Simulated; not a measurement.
`F[C@H]1O[Si@H]1[GeH3]`. Total charge 0; spin multiplicity 1.

```xyz
10

F    -1.667    1.646    0.472
C    -0.460    1.803   -0.137
O     0.623    1.570    0.734
Si    0.622    0.365   -0.457
Ge   -0.009   -1.805    0.253
H    -0.431    2.774   -0.631
H     1.743    0.469   -1.425
H    -1.282   -1.709    1.099
H     1.124   -2.433    1.077
H    -0.264   -2.680   -0.985
```

(1) What are the harmonic wavenumbers in cm⁻¹ at PBE0-D4/def2-TZVP (finite differences of forces, unscaled)? (Best estimate.)

(2) Is this a minimum?

(3) Give the ideal-gas thermochemistry at 298.15 K and 1 bar (rigid rotor, harmonic oscillator; point group C1, symmetry number 1).

Answers

(1) The calculation gave: 63, 83, 143, 304, 345, 453, 483, 509, 591, 695, 750, 769, 818, 876, 879, 1052, 1131, 1162, 1350, 2153, 2160, 2185, 2221, 3124.

(2) Yes, all 24 modes are real.

(3) Zero-point energy 145.3 kJ/mol; H(298) − E = 167.0 kJ/mol; entropy 363.4 J/(mol·K), of which translation 171.6, rotation 118.1, vibration 73.7; G(298) − E = 58.6 kJ/mol. Modes under 100 cm⁻¹ are hindered rotations or soft bends, so the harmonic entropy is rough.

Wall times of runs on this molecule (10 atoms): PBE0-D4/def2-TZVP relaxation, 77 s; PBE0-D4/def2-TZVP vibrational analysis, 3 min. They ran on 4 threads (processor not recorded). The program was a development build.
